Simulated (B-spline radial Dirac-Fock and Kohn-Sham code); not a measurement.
# Hs⁹⁹⁺: scattering cross sections and density moments

System: the Hs⁹⁹⁺ ion in the configuration 1s2 2s2 2p5 (predicted ground configuration).

These are calculated numbers from a B-spline atomic structure program; the model is configuration-average Dirac-Fock orbitals.

- Sum of ⟨r⟩: 0.3129 bohr
- Sum of ⟨r²⟩: 0.01551 bohr²
- Sum of ⟨1/r⟩: 601.40 per bohr
- Langevin diamagnetic susceptibility: -0.0123 × 10⁻⁶ cm³/mol
- Lamb shielding (α²/3)Σ⟨1/r⟩: 10680 ppm

Coherent scattering is the Thomson cross section weighted by f₀², without anomalous dispersion; incoherent scattering is Klein-Nishina weighted by S. The Lamb formula is the non-relativistic shielding expression. Electron correlation is left out. A dash stands where the photon energy is too low for the impulse approximation behind that column.

| hν (keV) | coherent (b) | incoherent (b) | incoherent per electron (b) |
| --- | --- | --- | --- |
| 1 | 53.88 | – | – |
| 5 | 53.77 | – | – |
| 8.0478 | 53.60 | – | – |
| 20 | 52.15 | – | – |
| 30 | 50.12 | – | – |
| 50 | 44.49 | – | – |
| 500 | 3.151 | 2.050 | 0.228 |
| 1000 | 0.9543 | 1.706 | 0.190 |

Incoherent scattering overtakes coherent scattering between 500 and 1000 keV.
